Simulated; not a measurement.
`[CH3][Ti]([NH2])([OH])[F]` + `O=C/C=C\O` → `[CH3][Ti-]1([OH])([F])[O]C=CC=[O+]1` + NH₃  (ligand exchange at a Ti–N bond)

Computed with an electronic-structure code on PBE0-D4/def2-TZVP structures; ΔE is electronic, products minus reactants. CCSD(T)/CBS is the MP2 limit (def2-TZVPP, def2-QZVPP) plus CCSD(T) − MP2 in def2-TZVPP, frozen cores. This one scheme is used for every species. Functionals use def2-TZVPP. B3LYP here is the variant with VWN-RPA as its local correlation; programs differ in this. HSE06 is defined as in plane-wave codes. For Ti outer-core shells are correlated without core-valence functions, which leaves a few kJ/mol of doubt a bond. Scalar relativity is left out up to krypton. One conformer a species, not always the lowest.

```csv
level,ΔE (kcal/mol),difference from CCSD(T)/CBS
PBE-D4,-20.9,4.1
revPBE-D4,-21.3,3.7
HSE06-D4,-22.5,2.5
BHLYP-D4,-27.2,-2.2
ωB97M-V,-23.8,1.2
revPBE,-17.6,7.4
B3LYP,-21.3,3.7
r2SCAN0,-24.6,0.4
HSE06,-20.9,4.1
LC-ωPBE,-20.9,4.1
RPA@PBE/def2-TZVPP,-24.7,0.3
HF/def2-SVP,-28.9,-3.9
MP2/def2-SVP,-25.6,-0.6
HF/def2-TZVPP,-28.2,-3.2
CCSD/def2-TZVPP,-25.4,-0.4
MP2/CBS(def2),-23.4,1.6
CCSD(T)/CBS,-25.0,0
```

(1) What do rigid-rotor, harmonic-oscillator terms from PBE0-D4/def2-TZVP frequencies (298.15 K, 1 bar) make of the CCSD(T)/CBS value? (An estimate is asked.)

Largest T1 diagnostic among the species: 0.023, so the coupled-cluster value is less sure than usual.

## Answers

(1) Computed: ΔZPE = +0.3 kcal/mol, ΔH = -24.1 kcal/mol, ΔS = -32 J/(mol·K), ΔG = -21.8 kcal/mol.

Leaving LDA and LC-ωPBE aside and taking each functional with its dispersion term where it has one, the values, not all of them listed here, spread over 6.4 kcal/mol, from B97M-V to PBE-D4. LDA lies −1.6 kcal/mol from PBE without D4. At CCSD(T), def2-SVP lies −2.1 kcal/mol from the extrapolated value and def2-TZVPP −0.2 kcal/mol.

CCSD(T)/CBS has its own doubt, a few kJ/mol and more with outer-core shells, so smaller differences from it don't rank the levels.

Wall-clock times of runs on species here (4 to 16 atoms): revPBE-D4/def2-TZVPP single point (4 runs), 0.56 to 9 s each on 2 to 4 threads, plus one NVIDIA H100 GPU for 2 of the runs; PBE-D4/def2-TZVPP single point (4 runs), 1.1 to 8 s each on 2 to 4 threads, plus one NVIDIA H100 GPU for 2 of the runs; CCSD(T)/def2-QZVPP single point, 10 s on 2 threads; PBE0-D4/def2-TZVP vibrational analysis (4 runs), 7.5 s to 3.3 min each on 2 to 4 threads, plus one NVIDIA H100 GPU for 2 of the runs. The processor was AMD EPYC 7R13 (where recorded). Some hosts and some GPUs were shared, so the times are rough. The program was a development build.
